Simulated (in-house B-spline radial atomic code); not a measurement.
Orbital energies and mean radii along the 96-electron series, configuration 1s2 2s2 2p6 3s2 3p6 3d10 4s2 4p6 4d10 4f14 5s2 5p6 5d10 5f5/2(6) 5f7/2(4) 6s2 6p6. The effective charge is n√(-2ε), a non-relativistic measure. Computed with a radial B-spline atomic code at the basis-set limit: Dirac-Hartree-Fock, jj configuration that fills j = l - 1/2 first, finite nuclei.

For ions that NIST doesn't list, the configuration is carried over from the isoelectronic series.

```json
{"ion": "Rf8+", "Z": "104", "energy of 5p3/2 (Eh)": "-17.334", "mean radius of 5p3/2 (bohr)": "0.61879", "energy of 6p1/2 (Eh)": "-6.3174", "mean radius of 6p1/2 (bohr)": "1.1603", "energy of 6p3/2 (Eh)": "-5.2215", "mean radius of 6p3/2 (bohr)": "1.3395", "energy of 5d3/2 (Eh)": "-12.31", "mean radius of 5d3/2 (bohr)": "0.66788", "effective charge of 5p3/2": "29.44"}
{"ion": "Db9+", "Z": "105", "energy of 5p3/2 (Eh)": "-18.687", "mean radius of 5p3/2 (bohr)": "0.60788", "energy of 6p1/2 (Eh)": "-7.1955", "mean radius of 6p1/2 (bohr)": "1.1216", "energy of 6p3/2 (Eh)": "-5.9808", "mean radius of 6p3/2 (bohr)": "1.2941", "energy of 5d3/2 (Eh)": "-13.532", "mean radius of 5d3/2 (bohr)": "0.65372", "effective charge of 5p3/2": "30.567"}
{"ion": "Sg10+", "Z": "106", "energy of 5p3/2 (Eh)": "-20.093", "mean radius of 5p3/2 (bohr)": "0.59728", "energy of 6p1/2 (Eh)": "-8.1186", "mean radius of 6p1/2 (bohr)": "1.0856", "energy of 6p3/2 (Eh)": "-6.776", "mean radius of 6p3/2 (bohr)": "1.2523", "energy of 5d3/2 (Eh)": "-14.806", "mean radius of 5d3/2 (bohr)": "0.64011", "effective charge of 5p3/2": "31.696"}
{"ion": "Bh11+", "Z": "107", "energy of 5p3/2 (Eh)": "-21.551", "mean radius of 5p3/2 (bohr)": "0.587", "energy of 6p1/2 (Eh)": "-9.0864", "mean radius of 6p1/2 (bohr)": "1.0518", "energy of 6p3/2 (Eh)": "-7.6062", "mean radius of 6p3/2 (bohr)": "1.2136", "energy of 5d3/2 (Eh)": "-16.131", "mean radius of 5d3/2 (bohr)": "0.62702", "effective charge of 5p3/2": "32.826"}
{"ion": "Hs12+", "Z": "108", "energy of 5p3/2 (Eh)": "-23.061", "mean radius of 5p3/2 (bohr)": "0.57702", "energy of 6p1/2 (Eh)": "-10.099", "mean radius of 6p1/2 (bohr)": "1.02", "energy of 6p3/2 (Eh)": "-8.471", "mean radius of 6p3/2 (bohr)": "1.1777", "energy of 5d3/2 (Eh)": "-17.506", "mean radius of 5d3/2 (bohr)": "0.61442", "effective charge of 5p3/2": "33.957"}
{"ion": "Mt13+", "Z": "109", "energy of 5p3/2 (Eh)": "?", "mean radius of 5p3/2 (bohr)": "?", "energy of 6p1/2 (Eh)": "?", "mean radius of 6p1/2 (bohr)": "?", "energy of 6p3/2 (Eh)": "?", "mean radius of 6p3/2 (bohr)": "?", "energy of 5d3/2 (Eh)": "?", "mean radius of 5d3/2 (bohr)": "?", "effective charge of 5p3/2": "?"}
{"ion": "Ds14+", "Z": "110", "energy of 5p3/2 (Eh)": "-26.233", "mean radius of 5p3/2 (bohr)": "0.55793", "energy of 6p1/2 (Eh)": "-12.258", "mean radius of 6p1/2 (bohr)": "0.9619", "energy of 6p3/2 (Eh)": "-10.302", "mean radius of 6p3/2 (bohr)": "1.113", "energy of 5d3/2 (Eh)": "-20.403", "mean radius of 5d3/2 (bohr)": "0.59065", "effective charge of 5p3/2": "36.216"}
{"ion": "Rg15+", "Z": "111", "energy of 5p3/2 (Eh)": "?", "mean radius of 5p3/2 (bohr)": "?", "energy of 6p1/2 (Eh)": "?", "mean radius of 6p1/2 (bohr)": "?", "energy of 6p3/2 (Eh)": "?", "mean radius of 6p3/2 (bohr)": "?", "energy of 5d3/2 (Eh)": "?", "mean radius of 5d3/2 (bohr)": "?", "effective charge of 5p3/2": "?"}
{"ion": "Cn16+", "Z": "112", "energy of 5p3/2 (Eh)": "?", "mean radius of 5p3/2 (bohr)": "?", "energy of 6p1/2 (Eh)": "?", "mean radius of 6p1/2 (bohr)": "?", "energy of 6p3/2 (Eh)": "?", "mean radius of 6p3/2 (bohr)": "?", "energy of 5d3/2 (Eh)": "?", "mean radius of 5d3/2 (bohr)": "?", "effective charge of 5p3/2": "?"}
{"ion": "Fl18+", "Z": "114", "energy of 5p3/2 (Eh)": "-33.162", "mean radius of 5p3/2 (bohr)": "0.52302", "energy of 6p1/2 (Eh)": "-17.124", "mean radius of 6p1/2 (bohr)": "0.86271", "energy of 6p3/2 (Eh)": "-14.363", "mean radius of 6p3/2 (bohr)": "1.0054", "energy of 5d3/2 (Eh)": "-26.772", "mean radius of 5d3/2 (bohr)": "0.5481", "effective charge of 5p3/2": "40.72"}
{"ion": "Mc19+", "Z": "115", "energy of 5p3/2 (Eh)": "-35.014", "mean radius of 5p3/2 (bohr)": "0.51491", "energy of 6p1/2 (Eh)": "-18.457", "mean radius of 6p1/2 (bohr)": "0.84076", "energy of 6p3/2 (Eh)": "-15.46", "mean radius of 6p3/2 (bohr)": "0.98206", "energy of 5d3/2 (Eh)": "-28.482", "mean radius of 5d3/2 (bohr)": "0.53839", "effective charge of 5p3/2": "41.841"}
{"ion": "Lv20+", "Z": "116", "energy of 5p3/2 (Eh)": "-36.913", "mean radius of 5p3/2 (bohr)": "0.50703", "energy of 6p1/2 (Eh)": "-19.84", "mean radius of 6p1/2 (bohr)": "0.81977", "energy of 6p3/2 (Eh)": "-16.589", "mean radius of 6p3/2 (bohr)": "0.95994", "energy of 5d3/2 (Eh)": "-30.238", "mean radius of 5d3/2 (bohr)": "0.52901", "effective charge of 5p3/2": "42.961"}
{"ion": "Ts21+", "Z": "117", "energy of 5p3/2 (Eh)": "-38.859", "mean radius of 5p3/2 (bohr)": "0.49937", "energy of 6p1/2 (Eh)": "-21.271", "mean radius of 6p1/2 (bohr)": "0.79964", "energy of 6p3/2 (Eh)": "-17.75", "mean radius of 6p3/2 (bohr)": "0.9389", "energy of 5d3/2 (Eh)": "-32.041", "mean radius of 5d3/2 (bohr)": "0.51995", "effective charge of 5p3/2": "44.079"}
{"ion": "Og22+", "Z": "118", "energy of 5p3/2 (Eh)": "-40.853", "mean radius of 5p3/2 (bohr)": "0.49193", "energy of 6p1/2 (Eh)": "-22.753", "mean radius of 6p1/2 (bohr)": "0.78032", "energy of 6p3/2 (Eh)": "-18.943", "mean radius of 6p3/2 (bohr)": "0.91887", "energy of 5d3/2 (Eh)": "-33.889", "mean radius of 5d3/2 (bohr)": "0.51119", "effective charge of 5p3/2": "45.195"}
```

Fill in the row of Mt13+.

energy of 5p3/2 (Eh): -24.622; mean radius of 5p3/2 (bohr): 0.56733; energy of 6p1/2 (Eh): -11.156; mean radius of 6p1/2 (bohr): 0.99012; energy of 6p3/2 (Eh): -9.3699; mean radius of 6p3/2 (bohr): 1.1442; energy of 5d3/2 (Eh): -18.93; mean radius of 5d3/2 (bohr): 0.60231; effective charge of 5p3/2: 35.087.

Fill in the row of Rg15+.

energy of 5p3/2 (Eh): -27.892; mean radius of 5p3/2 (bohr): 0.54881; energy of 6p1/2 (Eh): -13.405; mean radius of 6p1/2 (bohr): 0.93517; energy of 6p3/2 (Eh): -11.268; mean radius of 6p3/2 (bohr): 1.0836; energy of 5d3/2 (Eh): -21.924; mean radius of 5d3/2 (bohr): 0.57942; effective charge of 5p3/2: 37.344.

Fill in the row of Cn16+.

energy of 5p3/2 (Eh): -29.601; mean radius of 5p3/2 (bohr): 0.53996; energy of 6p1/2 (Eh): -14.598; mean radius of 6p1/2 (bohr): 0.90981; energy of 6p3/2 (Eh): -12.267; mean radius of 6p3/2 (bohr): 1.056; energy of 5d3/2 (Eh): -23.493; mean radius of 5d3/2 (bohr): 0.5686; effective charge of 5p3/2: 38.471.

How does the screening of 5p3/2 change?

Z less the effective charge goes from 74.56 at Z = 104 to 72.80 at Z = 118.

Cost: 14 timed runs behind this took 1.3 to 1.9 s of wall time each (median 1.6 s), on one thread (processor not recorded).
